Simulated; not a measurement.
Someone meant to run HF/6-31G on C$_{2}$H$_{7}$OSi (SMILES C[Si](C)O), doublet, geometry from GFN2-xTB.

Here is a job for the program.
Input:
```yaml
crystal:
  periodic: [false, false, false]
  atoms:
    - {symbol: C, position_ang: [1.55954224, -0.85483146, -0.06057851]}
    - {symbol: Si, position_ang: [-0.00409954, 0.11042766, 0.41990388]}
    - {symbol: C, position_ang: [-1.61548157, -0.77735125, -0.08781307]}
    - {symbol: O, position_ang: [0.14749450, 1.52106607, -0.41685221]}
    - {symbol: H, position_ang: [2.45557952, -0.30805525, 0.21258839]}
    - {symbol: H, position_ang: [1.59245114, -1.82297485, 0.42837687]}
    - {symbol: H, position_ang: [1.58487872, -1.01660238, -1.13671739]}
    - {symbol: H, position_ang: [-1.65077682, -0.90745530, -1.16930641]}
    - {symbol: H, position_ang: [-2.49888187, -0.21755192, 0.20663270]}
    - {symbol: H, position_ang: [-1.68428893, -1.75985196, 0.36611303]}
    - {symbol: H, position_ang: [-0.58588832, 2.11107204, -0.56117454]}
basis:
  gaussian:
    orbitals: 6-31G
hamiltonian:
  xc: hf
magnetization: {spin_polarized: true, initial_magnetization: 1}
total_charge: 0.5
```

What the program printed (banner, timings and long lists left out):

```
Error: invalid value for `total_charge`: a molecule in open space takes a whole number
```

Problem. What went wrong, and how is it mended?

Solution. The charge isn't a whole number. The program stops before any SCF cycle: `Error: invalid value for 'total_charge': a molecule in open space takes a whole number`. Mend: a whole number.
```diff
 magnetization: {spin_polarized: true, initial_magnetization: 1}
-total_charge: 0.5
```
The mended run converges to -443.50542 Eh.
